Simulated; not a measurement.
All-electron atom: Db+ in [Rn] 5f14 6d2 7s2. Method: Dirac Kohn-Sham, LDA (Slater exchange, Perdew-Wang correlation), spin-unpolarised, spherical densities, finite nucleus; open shells are shared between the two j in proportion to 2j + 1; Fermi nuclear charge, rms radius 5.96 fm (estimated from 0.836 A^(1/3) + 0.57 fm); computed with a radial shooting solver on a logarithmic mesh with Libxc functionals.

Normalised radial functions P(r) = r R(r) (large component), r in bohr:

r,7s1/2,6d5/2
0.00089,0.0360,0.0000
0.001044,0.0390,0.0000
0.001226,0.0422,0.0000
0.001427,0.0452,0.0000
0.001674,0.0483,0.0000
0.001949,0.0510,0.0001
0.002288,0.0536,0.0001
0.002663,0.0556,0.0001
0.003125,0.0571,0.0002
0.003667,0.0575,0.0003
0.004269,0.0568,0.0005
0.00501,0.0544,0.0007
0.005833,0.0503,0.0011
0.006845,0.0437,0.0017
0.008032,0.0344,0.0026
0.009351,0.0229,0.0038
0.01097,0.0081,0.0057
0.01277,-0.0084,0.0084
0.01499,-0.0275,0.0124
0.01759,-0.0469,0.0180
0.02048,-0.0637,0.0254
0.02403,-0.0772,0.0357
0.02798,-0.0830,0.0485
0.03283,-0.0785,0.0652
0.03822,-0.0620,0.0840
0.04486,-0.0313,0.1058
0.05264,0.0107,0.1272
0.06128,0.0547,0.1438
0.07191,0.0947,0.1517
0.08372,0.1148,0.1446
0.09825,0.1052,0.1159
0.1153,0.0590,0.0625
0.1342,-0.0119,-0.0081
0.1575,-0.0935,-0.0923
0.1834,-0.1480,-0.1635
0.2152,-0.1508,-0.2050
0.2505,-0.0891,-0.1930
0.294,0.0276,-0.1173
0.345,0.1505,0.0112
0.4016,0.2171,0.1507
0.4713,0.1909,0.2693
0.5487,0.0715,0.3137
0.6439,-0.1088,0.2645
0.7556,-0.2701,0.1224
0.8796,-0.3402,-0.0696
1.032,-0.2914,-0.2890
1.202,-0.1359,-0.4758
1.41,0.0999,-0.6209
1.655,0.3485,-0.6988
1.927,0.5426,-0.7103
2.261,0.6641,-0.6663
2.632,0.6876,-0.5850
3.089,0.6249,-0.4747
3.596,0.5077,-0.3617
4.22,0.3600,-0.2490
4.952,0.2223,-0.1545
5.765,0.1221,-0.0879
6.765,0.0551,-0.0424
7.875,0.0217,-0.0183
9.242,0.0066,-0.0064

7s1/2: eigenvalue -13.623 eV, 6 radial nodes at r = 0.0118, 0.0507, 0.131, 0.284, 0.586, 1.32 bohr, <r> = 2.89 bohr, 90 % of the charge inside 4.18 bohr. 6d5/2: eigenvalue -10.417 eV, 3 radial nodes at r = 0.132, 0.341, 0.835 bohr, <r> = 2.35 bohr, 90 % of the charge inside 3.63 bohr.

The calculation behind this needed 0.2 s (wall time) on one thread (processor not recorded).
